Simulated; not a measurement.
Consider the substitution at a C–Ge bond: `C[CH](C)[GeH]` + `[OH][Ge][OH]` → `CC(C)[O][Ge][OH]` + `[GeH2]`.

Gas-phase electronic energies from the program, PBE0-D4/def2-TZVP geometries. CBS: MP2 limit from def2 TZ/QZ plus the TZ coupled-cluster correction, frozen cores. DFT in def2-TZVPP. For Ge outer-core shells are correlated without core-valence functions, which leaves a few kJ/mol of doubt a bond. Scalar relativity is left out up to krypton. Each species was taken in one conformer, which may not be the lowest.

`C[CH](C)[GeH]`:

Z-matrix (Å, degrees):
```
C
C 1 1.519
H 1 1.094 2 112.4
H 1 1.094 2 110.8 3 120.4
H 1 1.097 2 111.1 3 -119.9
C 2 1.528 1 111.7 3 -179.5
Ge 2 2.004 1 114.5 3 -60.6
H 2 1.096 1 109.5 3 60.1
H 6 1.094 2 111.1 1 57.3
H 6 1.096 2 110.8 1 -61.9
H 6 1.096 2 112.9 1 178.6
H 7 1.602 2 92.3 1 -50.5
```

`[OH][Ge][OH]`:

Z-matrix (Å, degrees):
```
O
Ge 1 1.790
H 1 0.961 2 118.8
O 2 1.790 1 102.4 3 0.1
H 4 0.961 2 118.8 1 -0.1
```

`CC(C)[O][Ge][OH]`:

```xyz
14

C     0.675    1.285   -0.711
C     0.028   -0.085   -0.628
C    -1.487    0.003   -0.610
O     0.549   -0.794    0.482
Ge   -0.075   -0.812    2.167
O     1.239   -1.848    2.768
H     0.377    1.803   -1.626
H     0.374    1.901    0.143
H     1.762    1.194   -0.702
H     0.326   -0.662   -1.512
H    -1.839    0.617    0.225
H    -1.933   -0.990   -0.520
H    -1.853    0.458   -1.534
H     1.855   -2.070    2.060
```

`[GeH2]`:

```xyz
3

Ge   -0.157    0.447   -0.578
H    -0.220   -1.127   -0.327
H     0.377    0.680    0.905
```

CCSD(T)/CBS gives +49.5 kJ/mol.

Task: Another level gave +43.4 kJ/mol. Which?
A. HF/def2-TZVPP
B. B2PLYP/def2-TZVPP
C. MP2/def2-TZVPP
D. ωB97X-V/def2-TZVPP

Result: B. B2PLYP 43.4, MP2/def2-TZVPP 54.0, HF/def2-TZVPP 28.2, ωB97X-V 37.1 kJ/mol.

Largest T1 diagnostic among the species: 0.015.

In def2-TZVPP, CCSD(T) changes the Hartree–Fock value by +14.4 kJ/mol (the triples alone add +0.8 kJ/mol) and MP2 changes it by +25.8 kJ/mol.

CCSD(T)/CBS has its own doubt, a few kJ/mol and more with outer-core shells, so smaller differences from it don't rank the levels.

Wall times of runs on species here (3 to 14 atoms): PBE0-D4/def2-TZVPP single point (4 runs), 0.55 to 2.8 s each on 2 to 4 threads, plus one NVIDIA H100 GPU for one of the runs; wB97X-V/def2-TZVPP single point (4 runs), 1.4 to 7 s each on 2 to 4 threads, plus one NVIDIA H100 GPU for one of the runs; PBE0-D4/def2-TZVP relaxation (4 runs), 2.7 to 20 s each on 2 to 4 threads, plus one NVIDIA H100 GPU for one of the runs; PBE0-D4/def2-TZVP vibrational analysis (3 runs), 3 s to 2.4 min each on 2 to 4 threads. They ran on AMD EPYC 7R13 or Arm Neoverse V2 (where recorded). Some hosts and some GPUs were shared, so the times are rough. The program was a development build.
